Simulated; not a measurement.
Bonds to the group Y in football cage [(HSn)11(YSn)O14(OH)6]2+, five-coordinate site. Isolated molecules, 0 K electronic values unless said otherwise. Each species was relaxed from one start; no search for lower structures was made at this level. In the def2 sets, heavy atoms carry core potentials. Strings in code marks are SMILES.

The LUMO from two functionals at the same geometries (PBE-D3(BJ)/def2-SVP), both: PBE-D3(BJ)/def2-SVP and B3LYP-D3(BJ)/def2-SVP. B3LYP has the VWN-RPA correlation part, as in Gaussian.

```tsv
species	PBE-D3(BJ)/def2-SVP (eV)
Y = methyl	-8.23
Y = n-butyl	-8.15
Y = vinyl	-8.22
Y = benzyl (football cage [(HSn)11(benzylSn)O14(OH)6]2+, five-coordinate site)	-8.15
```

**Question.** What does B3LYP-D3(BJ)/def2-SVP give for each?

**Answer.** 
- Y = methyl: -7.67
- Y = n-butyl: -7.60
- Y = vinyl: -7.66
- Y = benzyl (football cage [(HSn)11(benzylSn)O14(OH)6]2+, five-coordinate site): -7.60
Over these rows, drawn at random from the members with no instability flagged (it was tested for open shells, ions and some series alone), PBE minus B3LYP-D3(BJ): mean -0.55 eV, from -0.56 eV to -0.55 eV.
